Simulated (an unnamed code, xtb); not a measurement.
Pulling on the Be1–H2 bond in BeH2Se (SMILES [BeH][SeH]) (multiplicity 1 held, fragments rigid). Energies count from the point at 1.326 Å.
Geometry at that point (charge 0, multiplicity 1):
```xyz
4

Be    -0.6897    -0.7607    -1.4180
H     -1.2093    -1.3411    -2.4906
Se     0.0918     0.1603     0.2240
H      0.8465    -1.0648     0.5466
```

| level | energy at R = 4.242 Å (kJ/mol) | cost |
|---|---|---|
| GFN2-xTB | 487.4 | - |
| R-HF/aug-cc-pVDZ | 627.1 | - |
| U-HF/aug-cc-pVDZ | 306.9 | - |
| R-SCS-MP2/aug-cc-pVDZ | 501.9 | - |
| R-CCSD/aug-cc-pVDZ | 401.9 | - |
| R-CCSD(T)/aug-cc-pVDZ | 361.9 | - |
| U-CCSD(T)/aug-cc-pVDZ | 384.8 | - |
| R-CCSDT/aug-cc-pVDZ | 384.4 | - |
| R-CCSDT(Q)/aug-cc-pVDZ | 381.8 | - |
| CASSCF(2,2)/aug-cc-pVDZ | 339.9 | - |
| SC-NEVPT2 on CASSCF(2,2)/aug-cc-pVDZ | 365.1 | ×1 |
| FIC-NEVPT4(SD) on CASSCF(2,2)/aug-cc-pVDZ | 380.9 | ×1 |
| FIC-MRCISD on CASSCF(2,2)/aug-cc-pVDZ | 378.7 | - |
| FIC-MRCISD+Q on CASSCF(2,2)/aug-cc-pVDZ | 383.6 | ×1 |

The rows run from 306.9 (U-HF/aug-cc-pVDZ) to 627.1 kJ/mol (R-HF/aug-cc-pVDZ). At this length R-CCSD ends too high (401.9 kJ/mol) and the perturbative triples of R-CCSD(T) overshoot to too low a value (361.9), against 381.8 from R-CCSDT(Q) and 383.6 from FIC-MRCISD+Q: both are failures of these methods on a closed-shell reference as the bond breaks, not the bond's true energy.

Restricted levels (R-, RO-) in cc, def2 and unpolarised 6-31G sets keep to the state of the molecule at rest. U- levels take the lowest unrestricted solution at each point, which mixes spins at long bonds. Active spaces are followed from a long bond inwards. Curves can end on different states.

Correlated levels freeze the cores. Filled d and f shells under p-block atoms count as core.

Doubts at one or more of the structures used: a restricted determinant that unrestricted orbitals would lower (R-HF/aug-cc-pVDZ, R-SCS-MP2/aug-cc-pVDZ, R-CCSD/aug-cc-pVDZ, R-CCSD(T)/aug-cc-pVDZ, R-CCSDT/aug-cc-pVDZ, R-CCSDT(Q)/aug-cc-pVDZ); a spin-contaminated determinant (U-HF/aug-cc-pVDZ, U-CCSD(T)/aug-cc-pVDZ); other coupled-cluster roots lie near (R-CCSD/aug-cc-pVDZ, R-CCSD(T)/aug-cc-pVDZ, R-CCSDT/aug-cc-pVDZ, R-CCSDT(Q)/aug-cc-pVDZ); T1 above 0.05 (R-CCSD/aug-cc-pVDZ, R-CCSD(T)/aug-cc-pVDZ, R-CCSDT/aug-cc-pVDZ, R-CCSDT(Q)/aug-cc-pVDZ).

Run with the unnamed code; xtb for the GFN methods.  The GFN methods have no spin term and hold the electronic entropy of 300 K.

Costs are rough ratios of core time to FIC-NEVPT4(SD) on CASSCF(2,2)/aug-cc-pVDZ (about 4 s over the structures, on one shared machine); a dash marks a level with no comparable run of its own.
